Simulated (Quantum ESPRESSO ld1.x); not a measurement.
U XII, 81 electrons, occupied as [Hg] 6p1. All-electron calculation, scalar-relativistic Kohn-Sham, LDA (Slater exchange, Perdew-Zunger correlation), spin-polarised, spherical densities, point nucleus; open shells are filled with parallel spins first. Program: ld1.x of Quantum ESPRESSO 7.5.

Normalised radial functions P(r) = r R(r), r in bohr:

```
   r/bohr * 5p down, o 5d down, + 6p up (the largest magnitude, 1.41, reaches the edge; | marks zero, & curves that meet)
 0.001713                             &
 0.001978                             &
 0.002284                             &
 0.002638                             &
 0.003046                             &*
 0.003518                             &*
 0.004063                             &*
 0.004693                             o&
 0.005419                             o&
 0.006259                             o+*
 0.007228                             o+*
 0.008281                             o+ *
 0.009564                             o +*
  0.01104                             o + *
  0.01276                             o +  *
  0.01473                             |o + *
  0.01701                             |o +  *
  0.01965                             |o  +  *
  0.02269                             | o +  *
  0.02621                             | o +   *
  0.03026                             |  o+   *
  0.03495                             |   &  *
  0.04037                             |  + o*
  0.04662                             | +  *o
  0.05341                             |+*    o
  0.06168                            *+       o
  0.07123                         * + |        o
  0.08227                      *  +   |         o
  0.09501                   *    +    |        o
   0.1097                  *    +     |       o
   0.1267                   *    +    |     o
   0.1463                       *  +  | o
    0.169                          o  &
   0.1952                      o      |  +  *
   0.2254                  o          |     +     *
   0.2603               o             |       +      *
   0.3007                o            |      +       *
   0.3445                   o         |   +     *
   0.3978                         o  +|*
   0.4594                    *  +     |   o
   0.5306          *        +         |            o
   0.6128    *             +          |                  o
   0.7077  *                 +        |                       o
   0.8173    *                     +  |                       o
   0.9438         *                   |    +                o
     1.09               *             |            +    o
    1.259                     *       |            o    +
    1.454                         *   |       o           +
    1.679                           * |   o             +
    1.924                            *| o           +
    2.222                             *o       +
    2.566                             &    +
    2.963                             & +
    3.422                             &+
    3.952                             &
    4.564                             &
```

5p down: eigenvalue -367.08 eV, 3 radial nodes at r = 0.0597, 0.171, 0.405 bohr, <r> = 0.742 bohr, 90 % of the charge inside 1.05 bohr. 5d down: eigenvalue -256.33 eV, 2 radial nodes at r = 0.156, 0.426 bohr, <r> = 0.855 bohr, 90 % of the charge inside 1.23 bohr. 6p up: eigenvalue -158.03 eV, 4 radial nodes at r = 0.0595, 0.169, 0.388, 0.863 bohr, <r> = 1.49 bohr, 90 % of the charge inside 2.07 bohr.

Run time: the calculation behind this took 0.96 s (wall time) on one thread (processor not recorded).
